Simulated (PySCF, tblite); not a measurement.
Parent: `[CH3:1][c:2]1[cH:3][cH:4][n:5][n:6][n:7]1`, C4H5N3.

Computed geometry: GFN2-xTB, gas phase. One conformer each, not checked by frequencies here.

```
coordinate of the parent    value
                   C1–C2  1.489 Å
                   C2–C3  1.397 Å
                   C3–C4  1.384 Å
                   C4–N5  1.329 Å
                   N5–N6  1.288 Å
                   N6–N7  1.289 Å
                   C2–N7  1.332 Å
                C1–C2–C3   122.8°
                C1–C2–N7   117.5°
                C3–C2–N7   119.7°
                C2–C3–C4   115.3°
                C3–C4–N5   121.2°
                C4–N5–N6   120.0°
                N5–N6–N7   122.7°
                C2–N7–N6   121.1°
```

Q: How does the shared frame change in `[CH3:1][c:2]1[cH:3][c:4]([CH3:5])[n:6][n:7][n:8]1`, C5H7N3? Atoms pair as C1 = C1, C2 = C2, C3 = C3, C4 = C4, N5 = N6, N6 = N7, N7 = N8 (parent first).

A: 
```tsv
parent	relative	value in the relative	change
C1–C2	C1–C2	1.490 Å	+0.001
C2–C3	C2–C3	1.392 Å	-0.005
C3–C4	C3–C4	1.392 Å	+0.008
C4–N5	C4–N6	1.334 Å	+0.005
N5–N6	N6–N7	1.287 Å	-0.001
N6–N7	N7–N8	1.287 Å	-0.002
C2–N7	C2–N8	1.334 Å	+0.002
C1–C2–C3	C1–C2–C3	122.9°	+0.1
C1–C2–N7	C1–C2–N8	117.4°	-0.1
C3–C2–N7	C3–C2–N8	119.8°	+0.1
C2–C3–C4	C2–C3–C4	116.1°	+0.8
C3–C4–N5	C3–C4–N6	119.8°	-1.4
C4–N5–N6	C4–N6–N7	120.7°	+0.7
N5–N6–N7	N6–N7–N8	122.9°	+0.2
C2–N7–N6	C2–N8–N7	120.8°	-0.3
```

Of the parent's bonds, C3–C4 changes most (+0.008 Å). Bonds of the relative outside the shared frame: C4–C5 1.491 Å. Point group Cs → C2v.

Q: How does the shared frame change in `[CH3:1][CH:2]([CH3:3])[c:4]1[cH:5][cH:6][n:7][n:8][n:9]1` with C1–C2–C4–C5 -119°, C6H9N3? Atoms pair as C1 = C2, C2 = C4, C3 = C5, C4 = C6, N5 = N7, N6 = N8, N7 = N9 (parent first).

A: 
```csv
parent,relative,value in the relative,change
C1–C2,C2–C4,1.500 Å,+0.011
C2–C3,C4–C5,1.394 Å,-0.003
C3–C4,C5–C6,1.386 Å,+0.002
C4–N5,C6–N7,1.327 Å,-0.002
N5–N6,N7–N8,1.290 Å,+0.002
N6–N7,N8–N9,1.286 Å,-0.003
C2–N7,C4–N9,1.334 Å,+0.002
C1–C2–C3,C2–C4–C5,123.3°,+0.5
C1–C2–N7,C2–C4–N9,117.0°,-0.5
C3–C2–N7,C5–C4–N9,119.6°,-0.1
C2–C3–C4,C4–C5–C6,115.4°,+0.1
C3–C4–N5,C5–C6–N7,121.2°,0.0
C4–N5–N6,C6–N7–N8,120.0°,0.0
N5–N6–N7,N7–N8–N9,122.7°,0.0
C2–N7–N6,C4–N9–N8,121.1°,0.0
```

Of the parent's bonds, C1–C2 changes most (+0.011 Å). Bonds of the relative outside the shared frame: C1–C2 1.530, C2–C3 1.530 Å. Point group Cs → Cs.

Q: How does the shared frame change in `[N:1]#[C:2][c:3]1[cH:4][cH:5][n:6][n:7][n:8]1`, C4H2N4? Atoms pair as C1 = C2, C2 = C3, C3 = C4, C4 = C5, N5 = N6, N6 = N7, N7 = N8 (parent first).

A: 
```tsv
parent	relative	value in the relative	change
C1–C2	C2–C3	1.422 Å	-0.067
C2–C3	C3–C4	1.397 Å	0.000
C3–C4	C4–C5	1.389 Å	+0.005
C4–N5	C5–N6	1.326 Å	-0.003
N5–N6	N6–N7	1.291 Å	+0.003
N6–N7	N7–N8	1.281 Å	-0.008
C2–N7	C3–N8	1.339 Å	+0.007
C1–C2–C3	C2–C3–C4	121.2°	-1.6
C1–C2–N7	C2–C3–N8	118.1°	+0.6
C3–C2–N7	C4–C3–N8	120.8°	+1.1
C2–C3–C4	C3–C4–C5	114.4°	-0.9
C3–C4–N5	C4–C5–N6	121.3°	+0.1
C4–N5–N6	C5–N6–N7	120.4°	+0.4
N5–N6–N7	N6–N7–N8	122.9°	+0.2
C2–N7–N6	C3–N8–N7	120.3°	-0.8
```

Of the parent's bonds, C1–C2 changes most (-0.067 Å). Bonds of the relative outside the shared frame: N1≡C2 1.144 Å. Point group Cs → Cs.

Q: How does the shared frame change in `[CH3:1][c:2]1[cH:3][c:4]([C:5]#[N:6])[n:7][n:8][n:9]1`, C5H4N4? Atoms pair as C1 = C1, C2 = C2, C3 = C3, C4 = C4, N5 = N7, N6 = N8, N7 = N9 (parent first).

A: 
```csv
parent,relative,value in the relative,change
C1–C2,C1–C2,1.487 Å,-0.002
C2–C3,C2–C3,1.397 Å,0.000
C3–C4,C3–C4,1.393 Å,+0.009
C4–N5,C4–N7,1.341 Å,+0.012
N5–N6,N7–N8,1.280 Å,-0.008
N6–N7,N8–N9,1.290 Å,+0.001
C2–N7,C2–N9,1.332 Å,0.000
C1–C2–C3,C1–C2–C3,122.6°,-0.2
C1–C2–N7,C1–C2–N9,117.7°,+0.2
C3–C2–N7,C3–C2–N9,119.8°,+0.1
C2–C3–C4,C2–C3–C4,115.2°,-0.1
C3–C4–N5,C3–C4–N7,120.9°,-0.3
C4–N5–N6,C4–N7–N8,119.9°,-0.1
N5–N6–N7,N7–N8–N9,123.1°,+0.4
C2–N7–N6,C2–N9–N8,121.2°,+0.1
```

Of the parent's bonds, C4–N5 changes most (+0.012 Å). Bonds of the relative outside the shared frame: C4–C5 1.422, C5≡N6 1.144 Å. Point group Cs → Cs.

Q: How does the shared frame change in `[CH3:1][c:2]1[cH:3][c:4]([CH:5]=[O:6])[n:7][n:8][n:9]1` with C3–C4–C5–O6 0°, C5H5N3O? Atoms pair as C1 = C1, C2 = C2, C3 = C3, C4 = C4, N5 = N7, N6 = N8, N7 = N9 (parent first).

A: 
```json
{"parent": "C1–C2", "relative": "C1–C2", "value in the relative": "1.487 Å", "change": "-0.002"}
{"parent": "C2–C3", "relative": "C2–C3", "value in the relative": "1.398 Å", "change": "+0.001"}
{"parent": "C3–C4", "relative": "C3–C4", "value in the relative": "1.390 Å", "change": "+0.006"}
{"parent": "C4–N5", "relative": "C4–N7", "value in the relative": "1.337 Å", "change": "+0.008"}
{"parent": "N5–N6", "relative": "N7–N8", "value in the relative": "1.284 Å", "change": "-0.004"}
{"parent": "N6–N7", "relative": "N8–N9", "value in the relative": "1.290 Å", "change": "+0.001"}
{"parent": "C2–N7", "relative": "C2–N9", "value in the relative": "1.332 Å", "change": "0.000"}
{"parent": "C1–C2–C3", "relative": "C1–C2–C3", "value in the relative": "122.8°", "change": "0.0"}
{"parent": "C1–C2–N7", "relative": "C1–C2–N9", "value in the relative": "117.6°", "change": "+0.1"}
{"parent": "C3–C2–N7", "relative": "C3–C2–N9", "value in the relative": "119.5°", "change": "-0.2"}
{"parent": "C2–C3–C4", "relative": "C2–C3–C4", "value in the relative": "115.4°", "change": "+0.1"}
{"parent": "C3–C4–N5", "relative": "C3–C4–N7", "value in the relative": "120.9°", "change": "-0.3"}
{"parent": "C4–N5–N6", "relative": "C4–N7–N8", "value in the relative": "120.1°", "change": "+0.1"}
{"parent": "N5–N6–N7", "relative": "N7–N8–N9", "value in the relative": "122.7°", "change": "0.0"}
{"parent": "C2–N7–N6", "relative": "C2–N9–N8", "value in the relative": "121.4°", "change": "+0.3"}
```

Of the parent's bonds, C4–N5 changes most (+0.008 Å). Bonds of the relative outside the shared frame: C4–C5 1.484, C5=O6 1.200 Å. Point group Cs → Cs.
